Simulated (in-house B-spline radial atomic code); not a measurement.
At⁵⁺. Computed with a B-spline radial atomic code. Model: all-electron spherical atom, spin shells full or empty, radial basis limit, no spin-orbit coupling, Breit or QED, empty-state partial waves extrapolated as (l+1/2)^-4, RPA, G0W0 and static COHSEX of the highest shell as one setting changes (uncorrelated shells keep exact exchange).

Empty levels are discrete states of a finite basis, so the steps are uneven.

Without the two-electron picture change, core correlation of heavy ions comes too large.

Given: element At; charge 5; filled core Xe; hamiltonian one-electron scalar X2C; mean-field start r2SCAN; highest l of empty states 9; nuclear rms radius 5.5391 fm; lowest nl shells left uncorrelated 10; highest mean-field shell 6s; box radius 10.43 bohr.

Shell: 4f 7 7, 5d 5 5, 6s 1 1 (electrons up and down).

```
highest empty level kept (hartree)  RPA correlation energy (hartree)  G0W0 level (eV)  G0W0 minus most complete (meV)  COHSEX level (eV)  linearised minus solved G0W0 (meV)
                                12                          -0.94029          -74.436                           187.4            -76.246                                 9.4
                                24                                 ?                ?                               ?                  ?                                   ?
                                42                           -1.1462          -74.593                            29.8            -76.665                                 9.9
                                72                           -1.1855          -74.612                            11.1             -76.72                                  10
                               120                           -1.1972          -74.618                             5.4            -76.735                                  10
                               216                           -1.2019          -74.621                             1.8            -76.745                                  10
                               360                            -1.203          -74.622                             0.8             -76.75                                  10
                               720                           -1.2038          -74.623                             0.2            -76.753                                  10
                              1440                            -1.204          -74.623                             0.1            -76.754                                  10
                              3000                                 ?                ?                               ?                  ?                                   ?
                              7200                           -1.2041          -74.623                               0            -76.754                                  10
                             24000                           -1.2041          -74.623                               0            -76.754                                  10
```

Task: What follows for highest empty level kept = 24?

Result: RPA correlation energy -1.0664 hartree; G0W0 level -74.543 eV; G0W0 minus most complete 79.9 meV; COHSEX level -76.532 eV; linearised minus solved G0W0 9.8 meV.

Task: What follows for highest empty level kept = 3000?

Result: RPA correlation energy -1.2041 hartree; G0W0 level -74.623 eV; G0W0 minus most complete 0 meV; COHSEX level -76.754 eV; linearised minus solved G0W0 10 meV.

Run times: 12 timed runs behind this took 1.2 to 1.8 s of wall time each (median 1.4 s), on one thread of Intel Xeon Platinum 8488C (Sapphire Rapids). The hosts were shared with other jobs.
